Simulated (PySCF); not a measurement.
Mean harmonic wavenumber (cm⁻¹) of eight silicon and germanium compounds: PBE-D3(BJ) beside B3LYP-D3(BJ), computed with PySCF for isolated molecules in the bases named; differences from unrounded values. The eight are the first of their class met in an unordered collection, after screening for sound electronic states; none was chosen by its value. Each level has its own optimised geometry.

```csv
molecule,basis,B3LYP-D3(BJ),PBE-D3(BJ),difference
"Si(H)2(NCO)(OMe) (C2H5NO2Si), SMILES N(=C=O)[SiH2]OC",def2-SVP,1196,___,___
"H5NOSeSi, SMILES N[Se]O[SiH3]",def2-SVP,1165,1129,-36
"GeFCl₃, SMILES [Ge]([Cl])([Cl])([Cl])[F]",def2-SVP,325,___,___
"C₄H₁₁FSi, SMILES CC(C)C[SiH2]F",def2-SVP,1380,1344,-37
"C2H3ClFNSi, SMILES [Si@](C#C)(Cl)(F)N",def2-SVP,1049,1021,-28
"Si(H)2(Cl)(Et) (C2H7ClSi), SMILES Cl[SiH2]CC",def2-SVP,1365,1329,-36
"C2H8F2Si2, SMILES C(C([SiH3])[SiH3])(F)F",def2-SVP,1110,1073,-36
"C₃H₅ClOSi, SMILES [Si@H]1(C=COC1)Cl",def2-SVP,1227,___,___
```

Task: What belongs in the gaps? (Estimate from the structure and the level; the computed values follow.)

Result: 
- Si(H)2(NCO)(OMe) (C2H5NO2Si), SMILES N(=C=O)[SiH2]OC, PBE-D3(BJ): 1159
- Si(H)2(NCO)(OMe) (C2H5NO2Si), SMILES N(=C=O)[SiH2]OC, difference: -37
- C₃H₅ClOSi, SMILES [Si@H]1(C=COC1)Cl, PBE-D3(BJ): 1191
- C₃H₅ClOSi, SMILES [Si@H]1(C=COC1)Cl, difference: -35
- GeFCl₃, SMILES [Ge]([Cl])([Cl])([Cl])[F], PBE-D3(BJ): 315
- GeFCl₃, SMILES [Ge]([Cl])([Cl])([Cl])[F], difference: -9

PBE-D3(BJ) lies below B3LYP-D3(BJ) in 8 and above it in 0 of the eight; the mean signed difference is -32 and the largest -37 cm⁻¹.
